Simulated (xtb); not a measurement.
xtb was given this input:
```
$ xtb mol.xyz --gfn 1 --chrg 1 --opt --json

# file mol.xyz
4

Si    -0.94269567     0.01012546    -0.02707879
Cl     0.98099277    -0.01053681     0.02817887
H     -1.72598901     1.23865864    -0.06654742
H     -1.75314884    -1.20128934    -0.03339030
```

**Question.** What does this run give for the HOMO-LUMO gap, total energy at the end of the optimisation?

**Answer.** 
```
Item                                             Result
-------------------------------------------  ----------
HOMO-LUMO gap                                   5.29 eV
total energy at the end of the optimisation  -6.7587 Eh
```
